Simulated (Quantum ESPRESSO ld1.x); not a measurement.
Question: The aim is neutral lawrencium in [Rn] 5f14 7s2 7p1. This ld1.x (Quantum ESPRESSO 7.5) run was made with `OMP_NUM_THREADS=1 ld1.x < ld1.in > ld1.out`. Can the result be used? Name any fault.

```
 &input
    zed=103.0,
    iswitch=1,
    rel=1,
    lsd=1,
    dft='SLA-VWN',
    config='[Rn] 5f14 7s2 7p1',
    beta=0.005,
    prefix='ld1',
    max_out_wfc=37,
    file_charge='ld1.rho',
 /
```

Output (excerpt):

```
     Program LD1 v.7.5 starts

     Message from routine scf:
     warning: convergence not achieved
     --------------------------- All-electron run ----------------------------

     scalar relativistic calculation

     atomic number is103.00
     dft =SLA-VWN   lsd =1 sic =0 latt =0  beta=0.01 tr2=1.0E-14
     Exchange-correlation= SLA-VWN
                           (   1   2   0   0   0   0   0)
     mesh =2155 r(mesh) =  99.21319 a.u. xmin = -8.00 dx = 0.00800
     1 Ry =  13.60569312 eV, c = 137.03599908

     n l     nl                  e(Ry)          e(Ha)          e(eV)
     1 0     1S 1( 1.00)    -11336.5133     -5668.2566   -154241.1205
     2 0     2S 1( 1.00)     -2218.3184     -1109.1592    -30181.7594
     2 1     2P 1( 3.00)     -1751.0922      -875.5461    -23824.8234
     3 0     3S 1( 1.00)      -579.4838      -289.7419     -7884.2787
     3 1     3P 1( 3.00)      -453.2211      -226.6105     -6166.3869
     4 0     4S 1( 1.00)      -156.9995       -78.4997     -2136.0864
     4 1     4P 1( 3.00)      -116.0436       -58.0218     -1578.8537
     3 2     3D 1( 5.00)      -363.7946      -181.8973     -4949.6782
     5 0     5S 1( 1.00)       -36.9253       -18.4626      -502.3939
     5 1     5P 1( 3.00)       -23.6407       -11.8203      -321.6475
     4 2     4D 1( 5.00)       -81.9837       -40.9918     -1115.4448
     6 0     6S 1( 1.00)        -5.4312        -2.7156       -73.8952
     5 2     5D 1( 5.00)       -11.7903        -5.8952      -160.4159
     4 3     4F 1( 7.00)       -48.1852       -24.0926      -655.5930
     6 1     6P 1( 3.00)        -2.3914        -1.1957       -32.5371
     5 3     5F 1( 7.00)        -1.0541        -0.5270       -14.3416
     7 0     7S 1( 1.00)        -0.5062        -0.2531        -6.8871
     7 1     7P 1( 1.00)        -0.1557        -0.0779        -2.1188
     1 0     1S 2( 1.00)    -11336.5130     -5668.2565   -154241.1176
     2 0     2S 2( 1.00)     -2218.3183     -1109.1591    -30181.7577
     2 1     2P 2( 3.00)     -1751.0921      -875.5460    -23824.8211
     3 0     3S 2( 1.00)      -579.4837      -289.7419     -7884.2774
     3 1     3P 2( 3.00)      -453.2210      -226.6105     -6166.3855
     4 0     4S 2( 1.00)      -156.9993       -78.4996     -2136.0842
     4 1     4P 2( 3.00)      -116.0434       -58.0217     -1578.8513
     3 2     3D 2( 5.00)      -363.7945      -181.8973     -4949.6768
     5 0     5S 2( 1.00)       -36.9250       -18.4625      -502.3901
     5 1     5P 2( 3.00)       -23.6404       -11.8202      -321.6437
     4 2     4D 2( 5.00)       -81.9835       -40.9917     -1115.4423
     6 0     6S 2( 1.00)        -5.4298        -2.7149       -73.8766
     5 2     5D 2( 5.00)       -11.7900        -5.8950      -160.4104
     4 3     4F 2( 7.00)       -48.1850       -24.0925      -655.5908
     6 1     6P 2( 3.00)        -2.3894        -1.1947       -32.5092
     5 3     5F 2( 7.00)        -1.0531        -0.5265       -14.3276
     7 0     7S 2( 1.00)        -0.4830        -0.2415        -6.5722
     7 1     7P 2( 0.00)        -0.1262        -0.0631        -1.7169

     final scf error:  1.1E-04 reached in 201 iterations

     Etot =  -75061.269322 Ry,  -37530.634661 Ha,-1021260.595819 eV
     Total magnetization:    1.00 Bohr mag.

     Ekin =   94019.017064 Ry,   47009.508532 Ha, 1279193.893904 eV
     Encl = -195370.886657 Ry,  -97685.443329 Ha,-2658156.329027 eV
     Eh   =   27420.455622 Ry,   13710.227811 Ha,  373074.304486 eV
     Exc  =   -1129.855351 Ry,    -564.927676 Ha,  -15372.465182 eV
```

Answer: No (not converged). The line at issue: beta=0.005. So little new potential is mixed in that the limit of 200 iterations comes first; the energy is off by +0.5611 hartree. The sound input gives -37531.196 hartree.

Run times: of two timed runs behind this (1 unconverged or failed), the shorter lasted 2 s of wall time and the longer 4.4 s, on one thread of Intel Xeon at 2.6 GHz. The hosts were shared with other jobs, which can slow a run.
